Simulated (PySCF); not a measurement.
A species of formula C4H5ClGe has this rotational fingerprint, computed with PBE0-D3(BJ)/def2-SVP geometry optimisation, gas phase (PySCF 2.14.0):

- Rotational constants: A = 3266, B = 1496, C = 1040 MHz
- Dipole components: |μa| = 1.31 D, |μb| = 0.51 D, |μc| = 0.00 D
- Inertial defect: -6.40 u·Å²
- κ: -0.59

Problem. Which structure is it? (One computed conformer of each.)
A. `[CH]1=CC=[CH][GeH]1[Cl]`
B. `Cl[C]1=CC=[CH][GeH2]1`
C. `[CH]1[GeH2][CH]=CC=1Cl`

Solution. B. It is Cl[C]1=CC=[CH][GeH2]1, an asymmetric top, point group Cs. The candidates at the same level (rigid rotor, commonest isotopes):

| SMILES | A (MHz) | B (MHz) | C (MHz) | μa (D) | μb (D) | μc (D) | Δ (u·Å²) | point group | rotor |
| --- | --- | --- | --- | --- | --- | --- | --- | --- | --- |
| Cl[C]1=CC=[CH][GeH2]1 | 3266 | 1496 | 1040 | 1.31 | 0.51 | 0.00 | -6.40 | Cs | asymmetric top |
| ClC1=[CH][GeH2][CH]=C1 | 5660 | 1014 | 869.4 | 1.31 | 0.40 | 0.00 | -6.36 | Cs | near-prolate asymmetric top |
| [Cl][GeH]1[CH]=CC=[CH]1 | 4221 | 1448 | 1336 | 2.26 | 0.00 | 0.66 | -90.52 | Cs | near-prolate asymmetric top |

`[Cl][GeH]1[CH]=CC=[CH]1` has A 29 % too high; `ClC1=[CH][GeH2][CH]=C1` has A 73 % too high. In the right answer the mirror of this Cs structure is the ab plane, so μc vanishes by symmetry. No structure here is proved a minimum.

Run times: 3 timed runs behind this (PBE0-D3(BJ)/def2-SVP geometry optimisation; inputs of 11 atoms) needed 39 s to 2.9 min of wall time each, on one thread of Arm Neoverse N1 or Arm Neoverse V1. The hosts were shared with other jobs.
